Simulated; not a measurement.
Harmonic frequencies (cm⁻¹) at PBE0-D4/def2-TZVP from the program: 56, 138, 175, 275, 340, 398, 574, 605, 608, 629, 990, 995, 1068, 1209, 1343, 1455, 1497, 1506, 1651, 1758, 1761, 1778, 3050, 3130, 3157, 3522, 3596.

Problem. Which molecule is it?
A. `C[B-](C)([SH2+])Cl`
B. `[NH3+][In-]([OH])([OH])[OH]`
C. `C[NH2+][InH3-]`
D. `[CH3][AlH-]([CH3])[OH2+]`

Solution. C.

Wall-clock times of runs on species here: PBE0-D4/def2-TZVP vibrational analysis (4 runs), 1.7 to 9.4 min each. They ran on 2 to 4 threads of various AMD EPYC, Arm Neoverse and Intel Xeon processors, plus one NVIDIA H100 GPU for one of the runs. Shared hosts and GPUs; development build.
